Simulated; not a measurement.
C6H14S (`CC(C)C(C)(C)S`) at its PBE0-D4/def2-TZVP geometry, where that method's forces vanish. Charge 0, multiplicity 1.

```xyz
21

C    -0.3825   -1.7283    0.4937
C     0.5988   -0.5855    0.2464
C     1.2563   -0.1861    1.5598
C    -0.0429    0.6048   -0.5077
C    -0.7529    0.1403   -1.7729
C    -1.0123    1.3982    0.3618
S     1.2563    1.8178   -0.9840
H    -1.2326   -1.4041    1.1006
H     0.1175   -2.5291    1.0436
H    -0.7693   -2.1582   -0.4310
H     1.3839   -0.9683   -0.4184
H     0.5084    0.0714    2.3147
H     1.8407   -1.0201    1.9551
H     1.9243    0.6666    1.4311
H    -1.0667    0.9989   -2.3678
H    -1.6415   -0.4476   -1.5283
H    -0.0964   -0.4794   -2.3901
H    -0.5145    1.8517    1.2203
H    -1.8070    0.7465    0.7325
H    -1.4781    2.1961   -0.2200
H     1.9105    1.0145   -1.8392
```

What forces (eV/Å) does ωB97M-V/def2-TZVPP give on these atoms? (An estimate is asked.)

The calculation gave: 
```
C1  -0.117 -0.146  0.028
C2   0.095 -0.030 -0.157
C3   0.091  0.066  0.162
C4   0.094  0.027  0.006
C5  -0.111 -0.068 -0.137
C6  -0.128  0.064  0.115
S7   0.083 -0.010 -0.082
H8   0.050 -0.014 -0.035
H9  -0.032  0.053 -0.035
H10  0.028  0.023  0.064
H11 -0.045  0.024  0.035
H12  0.035 -0.019 -0.045
H13 -0.039  0.052 -0.026
H14 -0.049 -0.066  0.030
H15  0.019 -0.051  0.040
H16  0.053  0.045 -0.017
H17 -0.029  0.032  0.040
H18 -0.026 -0.023 -0.052
H19  0.043  0.043 -0.018
H20  0.031 -0.048  0.029
H21 -0.045  0.046  0.054
```

Wall-clock times of runs on this molecule (21 atoms): PBE0-D4/def2-TZVPP single point, 2.9 s; B97M-V/def2-TZVPP single point, 3.8 s; wB97M-V/def2-TZVPP single point, 7.5 s; PBE0-D4/def2-TZVP relaxation, 17 s. They ran on one NVIDIA H100 GPU, with 2 threads of AMD EPYC 7R13. The hosts and some GPUs were shared, and the program was a development build.
